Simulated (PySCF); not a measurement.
**Two-dimensional NMR puzzle**

Compound of formula C3H9ClOSi. Correlations simulated from computed shifts and the bond graph:

HSQC (one-bond C–H):
| δH | δC |
| --- | --- |
| 4.08 | 68.4 |
| 1.30 | 27.0 |

COSY cross peaks (H two or three bonds apart, from the bond graph; peaks can be absent where the dihedral angle is near 90°):
| δH | δH |
| --- | --- |
| 4.08 | 1.30 |

HMBC (two and three bonds, from the bond graph):
| δH | δC |
| --- | --- |
| 5.34 | 68.4 |
| 4.08 | 27.0 |
| 1.30 | 68.4, 27.0 |

- GIAO PBE0/pcSseg-1 shieldings
- GFN2-xTB structure
- program: PySCF 2.14.0 with density-fitted response routines
- isolated molecule, non-relativistic Hamiltonian, one computed conformer, equivalent nuclei averaged

δ = σ(ref) − σ, references computed at the same level: TMS for 1H, 13C.

Exchangeable hydrogens are left out of these lists.

Task: Which molecule is this?

Result: SMILES Cl[SiH2]OC(C)C.

Atom-mapped SMILES (the numbers label the heavy atoms): `[CH3:1][CH:2]([CH3:3])[O:4][SiH2:5][Cl:6]`. Each H is labelled by its parent atom.

δC 68.4 is C2, an sp3 CH bonded to O (δH 4.08). δC 27.0 is C1/C3, a methyl carbon (δH 1.30). COSY links 4.08–1.30.

The data come from this structure; uniqueness wasn't tested.

Shifts are as computed. Against solution values, carbons near 30 ppm lie about +3 ppm off and those near 130 ppm about +5 ppm. Of 1211 compounds with measured shifts, 218 miss one by over three times the rms of a fit or turn the order of signals round; such compounds aren't used in these exercises.

Run time: the PBE0/pcSseg-1 NMR shielding run behind this (15 atoms in its input) needed 55 s of wall time on one thread (processor not recorded).
